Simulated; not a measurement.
P, configuration [Ne] 3s2 3p2.5 4f0.5 (fractional occupations, a model configuration).

Method: scalar-relativistic Kohn-Sham, LDA (Slater exchange, Perdew-Wang correlation), spin-polarised, spherical densities, point nucleus; open shells are filled with parallel spins first; computed with a radial shooting solver on a logarithmic mesh with Libxc functionals.

Energy parts (eV):
total: -9270.957
kinetic: 9292.170
electron-nucleus: -22085.141
Hartree: 4114.529
exchange-correlation: -592.516

Orbitals (lengths in bohr, moments of r in powers of bohr; r(90%) holds 90 % of the orbital's charge):
| orbital | occ. | eigenvalue (eV) | r(90%) |
|---|---|---|---|
| 1s up | 1 | -2080.404 | 0.186 |
| 1s down | 1 | -2080.088 | 0.186 |
| 2s up | 1 | -177.4700 | 0.821 |
| 2s down | 1 | -177.1062 | 0.820 |
| 2p up | 3 | -128.8896 | 0.815 |
| 2p down | 3 | -128.4353 | 0.813 |
| 3s up | 1 | -18.6972 | 2.80 |
| 3s down | 1 | -16.4637 | 2.86 |
| 3p up | 2.5 | -9.9155 | 3.44 |
| 3p down | 0 | -7.8849 | 3.65 |
| 3d up | 0 | -0.6152 | 17.7 |
| 3d down | 0 | -0.4432 | 30.3 |
| 4s up | 0 | -2.0013 | 8.85 |
| 4s down | 0 | -1.6526 | 9.93 |
| 4f up | 0.5 | -0.2974 | 35.4 |
| 4f down | 0 | -0.2579 | 36.2 |

The highest occupied level is 4f up at -0.297 eV. The configuration is held as typed, so some empty levels lie below it. Summed over all electrons, <r^2> = 402.9 bohr^2, which gives a Langevin (diamagnetic) susceptibility term of -319 x 10^-6 cm^3/mol.

Time and hardware: the calculation behind this needed 0.21 s of wall time on one thread (processor not recorded).
